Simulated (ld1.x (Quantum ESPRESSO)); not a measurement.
# PW91 ultrasoft dataset for tellurium, non-relativistic all-electron reference.

ld1.x (Quantum ESPRESSO) 7.5 was run on this input:

```
&input
   title='Te', zed=52., rel=0, dft='PW91', iswitch=3,
   config='[Kr] 4d10 5s1.75 5p4.25 5d-2',
   nld=3, rlderiv=2.50, eminld=-3.0, emaxld=5.0, deld=0.02
 /
 &inputp
   pseudotype=3, tm=.true., lloc=-2, rcloc=1.60,
   nlcc=.true., new_core_ps=.true., rcore=2.15,
   which_augfun='PSQ', rmatch_augfun=1.20,
   file_pseudopw='Te.UPF', file_wfcaegen='ae.wfc', file_wfcncgen='nc.wfc', file_beta='beta', file_chi='chi', file_wfcusgen='us.wfc'
 /
6
5S  1  0   1.75   0.00  1.70  2.20  0.0
5S  1  0   0.00   3.15  1.70  2.20  0.0
5P  2  1   4.25   0.00  2.15  2.30  0.0
5P  2  1   0.00   4.05  2.15  2.30  0.0
5D  3  2  -2.00  -0.05  1.55  2.10  0.0
5D  3  2  -2.00   2.25  1.55  2.10  0.0
 &test
   configts(1)='5s1.75 5p4.25'
 /
```

Command:

```bash
ld1.x < Te.in > Te.out
```

Resulting log (shortened: banner, matrices, multipoles, cross overlaps and the repeated all-electron block are left out):

```
[... start of the log left out ...]
     s(3D/3D) =  1.000000  <r> =   0.2970  <r2> =    0.1043  r(max) =   0.2372
     s(4D/4D) =  1.000000  <r> =   0.9638  <r2> =    1.0909  r(max) =   0.8076
     s(5S/5S) =  1.000000  <r> =   2.1661  <r2> =    5.3267  r(max) =   1.8659
     s(5P/5P) =  1.000000  <r> =   2.6745  <r2> =    8.2885  r(max) =   2.1952

     ------------------------ End of All-electron run ------------------------

     --------------------- Generating US pseudopotential ---------------------

      Generating local potential from pseudized AE potential:
      Matching radius rcloc =   1.6000
      Enforcing V''(0)=0 (lloc=-2)

      Local pseudo, rcloc= 1.606 Estimated cut-off energy=    12.63 Ry

      Computing core charge for nlcc:

       r > 2.17 : true rho core
      Core charge pseudized with two Bessel functions
      Integrated core pseudo-charge :   3.99
      Wfc-us  5S rcutus= 2.223  Estimated cut-off energy=     9.64 Ry
      Wfc-us  5S rcutus= 2.223  Estimated cut-off energy=    19.90 Ry
      Wfc-us  5P rcutus= 2.279  Estimated cut-off energy=    14.54 Ry
      Wfc-us  5P rcutus= 2.279  Estimated cut-off energy=    27.79 Ry
      Wfc-us  5D rcutus= 2.114  Estimated cut-off energy=    22.75 Ry
      Wfc-us  5D rcutus= 2.114  Estimated cut-off energy=    25.52 Ry

     Q pseudized with Bessel functions
     Expected ecutrho=     345.9508 due to l1=  2   l2=  2

 %%%%%%%%%%%%%%%%%%%%%%%%%%%%%%%%%%%%%%%%%%%%%%%%%%%%%%%%%%%%%%%%%%%%%%%%%%%%%%
     Error in routine chargeps (1):
     negative rho
 %%%%%%%%%%%%%%%%%%%%%%%%%%%%%%%%%%%%%%%%%%%%%%%%%%%%%%%%%%%%%%%%%%%%%%%%%%%%%%

     stopping ...
```

The run stopped because the spherical valence density built from the smooth waves and the augmentation charge turned negative at some radius.

The run took about 0.11 s on one core of a shared server CPU.
